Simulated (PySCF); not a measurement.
HAlCl₂ (SMILES [Cl][AlH][Cl]), singlet, geometry from GFN2-xTB (such geometries of metal compounds can be far from the true shape).

Here is a job for PySCF.
```python
from pyscf import gto, scf, dft, solvent

mol = gto.M(
    atom='''
Al   -0.410061   -0.462672    0.164351
H    -1.385366   -1.563110    0.555250
Cl    1.444473   -0.509083    0.971402
Cl   -1.049404    0.954839   -1.129745
''',
    basis='def2-svp',
    charge=0,
    spin=0,
    verbose=4,
)

mf = dft.RKS(mol)
mf.xc = 'pbe0'
mf = mf.PCM()
mf.with_solvent.method = 'IEF-PCM'
mf.with_solvent.eps = 35.688
mf.with_solvent.lebedev_order = 41
mf.kernel()
```

Question: What is the computed total energy (PBE0/def2-SVP, IEF-PCM(acetonitrile) in PySCF)?

Answer: -1162.7814 Eh

Question: Predict the Mulliken (on the basis functions themselves) charges in atom order from PBE0/def2-SVP, IEF-PCM(acetonitrile).

Answer: Al1 0.74, H2 -0.19, Cl3 -0.27, Cl4 -0.27

Question: What HOMO energy does PBE0/def2-SVP, IEF-PCM(acetonitrile) give?

Answer: -8.89 eV

Question: What is the computed number of basis functions (PBE0/def2-SVP, IEF-PCM(acetonitrile))?

Answer: 59

Question: Predict the HOMO-LUMO gap from PBE0/def2-SVP, IEF-PCM(acetonitrile).

Answer: 8.39 eV

Question: What nuclear repulsion energy does PBE0/def2-SVP, IEF-PCM(acetonitrile) give?

Answer: 168.8225 Eh
